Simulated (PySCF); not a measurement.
ClF2HOSi. Atoms are numbered in the order given.

```xyz
6

O      1.6355    -0.4749    -0.5433
Si     0.1139    -0.3253     0.0010
F     -0.0355    -0.8559     1.5037
F     -0.8112    -1.2380    -0.9229
Cl    -0.5510     1.5918    -0.0387
H      2.3088     0.1390    -0.2372
```
Charge 0, spin multiplicity 1.

Geometry: PBE0-D3(BJ)/def2-SVP. Other conformers were not sampled.

Method: HF/def2-TZVP run with PySCF.

ESP charges are fitted to the potential on shells at 1.4 to 2.0 van der Waals radii. Atomic charges (e):

| atom | Löwdin | meta-Löwdin | Mulliken | ESP fit | IAO |
|---|---|---|---|---|---|
| O1 | -0.11 | -0.79 | -0.61 | -0.59 | ? |
| Si2 | -0.31 | 1.79 | 1.26 | 0.82 | 1.93 |
| F3 | -0.02 | -0.54 | -0.38 | -0.26 | -0.58 |
| F4 | -0.01 | -0.54 | -0.38 | -0.23 | -0.57 |
| Cl5 | 0.26 | -0.30 | -0.26 | -0.16 | ? |
| H6 | 0.20 | 0.38 | 0.37 | 0.43 | ? |

Q: What belongs in the gaps? (An estimate is asked for; the answer gives what the named calculation found.)

A: 
- O1, IAO: -0.85
- Cl5, IAO: -0.33
- H6, IAO: 0.40

Computed Mayer and Wiberg (Löwdin basis) orders of the bonds:
| bond | Mayer | Wiberg |
|---|---|---|
| O1–Si2 | 1.18 | 1.69 |
| Si2–F3 | 1.02 | 1.65 |
| Si2–F4 | 1.03 | 1.66 |
| Si2–Cl5 | 1.14 | 1.84 |
| O1–H6 | 0.85 | 1.01 |
